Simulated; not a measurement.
**What each rung costs, and what it gives**

The pair of CH2O (SMILES C=O, atoms 1–4) and SiH3F (SMILES [SiH3]F, atoms 5–9), both closed shells, in one local arrangement (a lower one may exist), relaxed at PBE0-D4/def2-TZVP:

```tsv
atom	x (Å)	y (Å)	z (Å)
C1	-0.1044	-0.2561	-2.0345
O2	0.2160	0.6843	-1.3644
H3	-0.0967	-0.2059	-3.1407
H4	-0.4207	-1.2122	-1.5797
Si5	0.0968	0.2431	1.6229
F6	-0.3842	-1.1150	0.9105
H7	0.0264	-0.0140	3.0846
H8	-0.8267	1.3410	1.2655
H9	1.4936	0.5346	1.2359
```

Interaction energies are counterpoise-corrected; the time is that of the whole pair.

Basis: as named in each row; cores frozen in the correlated methods. B3LYP uses VWN-RPA correlation. Extrapolation: Hartree–Fock as exp(−7.88 √X), correlation as X^−2.97.

Times are rough, for one single point on 4 threads of a shared host (Arm Neoverse V2).

The estimate by CCSD(T) at an estimated basis limit (MP2 extrapolated from triple and quadruple zeta, plus CCSD(T) − MP2 in triple zeta) is -15.5 kJ/mol.

```csv
method,basis,time (s),interaction energy (kJ/mol),method less estimate
HF,STO-3G,under 1,2.8,18.3
PBE-D4,STO-3G,under 1,-3.1,12.4
SPW92,def2-SVP,under 1,-21.5,-6.0
PBE-D4,def2-SVP,under 1,-13.7,1.9
B3LYP-D4,6-31G,under 1,-17.5,-1.9
PBE0-D4,def2-SVP,under 1,-15.0,0.5
CCSD(T),def2-SVP,2,-8.4,7.1
PBE-D4,def2-TZVPPD,2,-14.7,0.8
revPBE-D4,def2-TZVPPD,2,-13.1,2.4
BLYP-D4,def2-TZVPPD,2,-13.9,1.6
HSE06-D4,def2-TZVPPD,2,-15.1,0.4
PBE0-D4,def2-TZVPPD,2,-15.3,0.2
B3LYP-D4,def2-TZVPPD,2,-15.5,0.0
wB97M-V,def2-SVP,2,-15.4,0.1
r2SCAN-D4,def2-TZVPPD,3,-16.1,-0.6
B2PLYP,def2-TZVPPD,4,-10.6,5.0
wB97X-V,def2-TZVPPD,6,-15.9,-0.4
B97M-V,def2-TZVPPD,7,-15.9,-0.3
wB97M-V,def2-TZVPPD,7,-16.3,-0.8
MP2,def2-QZVPPD,15,-14.3,1.3
CCSD(T),def2-TZVPPD,110,-13.8,1.8
```

The T1 diagnostic stays at or below 0.017.
